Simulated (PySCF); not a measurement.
A structure optimised at GFN2-xTB (Å):
```
atom  x, y, z in Å
F1    -0.8026    0.8619    1.8600
C2    -1.1619    0.7187    0.5394
F3    -2.3345    1.4189    0.4359
C4    -1.3933   -0.7555    0.2160
O5    -0.4018   -1.2456   -0.6503
C6     0.9052   -1.2531   -0.0931
C7     1.6032    0.0989   -0.2892
Si8    0.2468    1.3998   -0.6016
H9    -1.4366   -1.3449    1.1430
H10   -2.3388   -0.8596   -0.3204
H11    1.4377   -2.0531   -0.6130
H12    0.8472   -1.5094    0.9712
H13    2.2827    0.0533   -1.1379
H14    2.2050    0.3442    0.5848
H15   -0.2734    1.4138   -1.9653
H16    0.6076    2.7205   -0.0909
```

Charge 0, singlet.

(1) Read off the bonds between heavy atoms and their formal orders.

(2) Which species is it?

(3) What is the point group of this geometry?

(4) Which rings does it hold (smallest set)?

(5) Describe the place of each heavy atom.

(6) What is the arrangement about Si8?

(7) What is the arrangement about C6?

## Answers

(1) F1–C2 1.38 Å (single); C2–F3 1.37 Å (single); C2–C4 1.53 Å (single); C4–O5 1.40 Å (single); O5–C6 1.42 Å (single); C6–C7 1.53 Å (single); C7–Si8 1.91 Å (single); C2–Si8 1.94 Å (single). Bonds to hydrogen (Å): C4–H9 1.10; C4–H10 1.09; C6–H11 1.09; C6–H12 1.10; C7–H13 1.09; C7–H14 1.09; Si8–H15 1.46; Si8–H16 1.46.

(2) `FC1(F)COCC[SiH2]1`, C4H8F2OSi. Among its features: ether, C–F bond, Si–H bond and C–Si bond.

(3) C1 (no symmetry element, even within 0.4 Å).

(4) C2–C4–O5–C6–C7–Si8 (6 members, 0.36 Å rms from planarity).

(5) F1/F3: fluorine of a CF2 group; C2: CF2 carbon; C4: sp3 carbon bound to oxygen; O5: cyclic ether oxygen; C6: sp3 carbon bound to oxygen; C7: sp3 carbon bound to silicon; Si8: SiH2 silicon.

(6) It has 4 neighbours (C7, C2, H15, H16) and is distorted tetrahedral (angles from 100.4° to 114.4°).

(7) It has 4 neighbours (O5, C7, H11, H12) and is distorted tetrahedral (angles from 105.4° to 111.3°).

These are computed values.

Run time: the TDDFT B3LYP/def2-SVPD run behind this (16 atoms in its input) took 34 s of wall time on one thread (processor not recorded).
